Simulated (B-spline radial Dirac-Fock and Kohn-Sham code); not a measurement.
# Po⁴⁺: scattering cross sections and density moments

System: polonium as Po⁴⁺, configuration [Xe] 4f14 5d10 6s1 6p1 (an excited configuration).

The computed values come from a radial B-spline solver: relativistic Hartree-Fock (Dirac-Fock) wave functions, averaged over the configuration.

| Quantity | Value |
| --- | --- |
| Sum of ⟨r⟩ | 39.47 bohr |
| Sum of ⟨r²⟩ | 39.11 bohr² |
| Sum of ⟨1/r⟩ | 670.30 per bohr |
| Langevin diamagnetic susceptibility | -31.0 × 10⁻⁶ cm³/mol |
| Lamb shielding (α²/3)Σ⟨1/r⟩ | 11900 ppm |

Coherent scattering is the Thomson cross section weighted by f₀², without anomalous dispersion; incoherent scattering is Klein-Nishina weighted by S. The Lamb formula is the non-relativistic shielding expression. Electron correlation is left out.

```csv
hν (keV),coherent (b),incoherent (b),incoherent per electron (b)
2,3911,2.101,0.0263
5,2920,6.871,0.0859
10,1793,13.57,0.170
17.4793,1005,20.20,0.252
20,851.3,21.80,0.273
30,501.2,26.52,0.332
500,4.218,22.51,0.281
1000,1.105,16.71,0.209
```

Incoherent scattering overtakes coherent scattering between 30 and 500 keV.
